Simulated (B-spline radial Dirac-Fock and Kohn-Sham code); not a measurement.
**X-ray scattering factor of Rn²⁹⁺**

System: radon as Rn²⁹⁺, configuration [Kr] 4d10 4f11.

The run's input, task.json:

```json
{"items": [{
  "Z": 86,
  "q": 29,
  "cfg": [[1, 0, 2], [2, 0, 2], [2, 1, 6], [3, 0, 2], [3, 1, 6], [3, 2, 10], [4, 0, 2], [4, 1, 6], [4, 2, 10], [4, 3, 11]],
  "A": 222,
  "rrms": 5.6915,
  "do": ["scatter"],
  "s": [0.0, 0.06, 0.07, 0.08, 0.1, 0.12, 0.15, 0.18, 0.22, 0.27, 0.33, 0.41, 0.5, 0.6, 0.74, 0.9, 1.1, 1.34, 1.64, 2.0, 2.44, 2.97, 3.63],
  "pz": [0, 0.1, 0.2, 0.3, 0.4, 0.5, 0.6, 0.8, 1.0, 1.2, 1.4, 1.6, 1.8, 2.0, 2.5, 3.0, 4.0, 5.0, 7.0, 10.0, 15.0, 20.0, 30.0, 40.0, 60.0, 100.0],
  "hv_scatter": [1000, 5000, 10000, 17479.3, 30000, 100000, 200000, 1000000]
}]}
```

Run with: `python xray_run.py task.json out`

Method: relativistic Hartree-Fock (Dirac-Fock) wave functions, averaged over the configuration. Computed with a radial B-spline solver. f₀ is the Fourier transform of the spherical electron density, S the Waller-Hartree incoherent function, and s = sin θ/λ.

| s (Å⁻¹) | f₀ | S |
| --- | --- | --- |
| 0 | 57.000 | 0.000 |
| 0.06 | 56.863 | 0.099 |
| 0.07 | 56.813 | 0.135 |
| 0.08 | 56.756 | 0.176 |
| 0.1 | 56.620 | 0.274 |
| 0.12 | 56.454 | 0.393 |
| 0.15 | 56.150 | 0.610 |
| 0.18 | 55.782 | 0.873 |
| 0.22 | 55.195 | 1.289 |
| 0.27 | 54.314 | 1.908 |
| 0.33 | 53.057 | 2.780 |
| 0.41 | 51.087 | 4.125 |
| 0.5 | 48.544 | 5.819 |
| 0.6 | 45.435 | 7.838 |
| 0.74 | 40.839 | 10.740 |
| 0.9 | 35.640 | 13.967 |
| 1.1 | 29.783 | 17.685 |
| 1.34 | 24.200 | 21.648 |
| 1.64 | 19.478 | 25.989 |
| 2 | 16.172 | 30.501 |
| 2.44 | 13.734 | 35.041 |
| 2.97 | 11.381 | 39.157 |
| 3.63 | 8.790 | 42.769 |

f₀ starts at the number of electrons, 57, and has fallen to half at s ≈ 1.16 Å⁻¹. The sum of ⟨r²⟩ over the electrons is 5.185 bohr².
